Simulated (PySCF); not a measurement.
Ga(H)(Me)2(OH2) (C₂H₉GaO), SMILES O.[CH3][GaH][CH3] (of its parts, which are bonded in the computed structure), neutral, multiplicity 1.

Coordinates come from a B3LYP-D3(BJ)/def2-SVP optimisation. The structure was generated by enumeration; whether it is a known compound was not checked.

Two levels are set side by side: TDA-PBE/def2-SVPD (PySCF) and TDA-B3LYP/def2-SVPD (PySCF). Vertical, same geometry. The lowest singlet is HOMO→LUMO 100 % with PBE and HOMO→LUMO 98 % with the other functional; states are paired by order. Differences are taken from unrounded values.

```csv
quantity,TDA-B3LYP,TDA-PBE,TDA-PBE minus TDA-B3LYP
lowest singlet excitation (eV),5.18,4.57,-0.61
lowest triplet excitation (TDA) (eV),5.10,4.51,-0.59
first bright state (f over 0.05) (eV),6.25,6.60,0.34
its oscillator strength,0.05,0.05,0.00
```

A lower first singlet is the usual sign of a functional without exact exchange. Differences between two approximate levels are no errors against the true value.

Rough cost on one machine, each run with all the roots and properties that it gave: TDA-B3LYP against TDA-PBE within a factor of 2.
